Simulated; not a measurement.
One composition, many first guesses: GeH(OH)3. Multiplicity 1 throughout.

The numbers are results of PBE/def2-TZVP, restricted as run, not measurements.

```tsv
	start	first stationary point	final structure	point group	ΔE (kcal/mol)
A	square pyramidal with the centre at the apex	minimum	same bonds, tetrahedral	C1	0.0
B	square pyramidal with the centre at the apex	minimum	same bonds, four-coordinate with largest angles of 115° and 115°; against C: another conformation, H–O–Ge–O torsions 55/56/59/177/178° against 8/36/40/74/110/156°	Cs	1.0
C	trigonal monopyramidal, O at the apex	minimum	same bonds, tetrahedral	C1	0.0
D	square planar, trans H/O, O/O	minimum	same bonds, tetrahedral	C1	0.0
E	tetrahedral	saddle of order 2 (Cs; tetrahedral; against the end: another conformation, H–O–Ge–O torsions 28/89/120° against 8/36/40/74/110/156°)	same bonds, tetrahedral	C1	0.0
F	seesaw, trans H/O	minimum	same bonds, tetrahedral	C1	0.0
G	square planar, trans H/O, O/O	minimum	same bonds, tetrahedral	C1	0.0
```

A symmetric start tends to keep its symmetry and may stop on a saddle point; such points were followed down their imaginary modes. ΔE is the electronic energy of the final structure above the lowest one found. Bonds are judged by distance (1.2 times the sum of covalent radii, 1.32 for bridging hydrogen, 1.5 where pieces are held stiffly; atoms across a flat four-ring of two O, N, S or halogen bridges, and doubly bridged s-block atoms, are not joined). A few starts can't show that the lowest structure is among them.
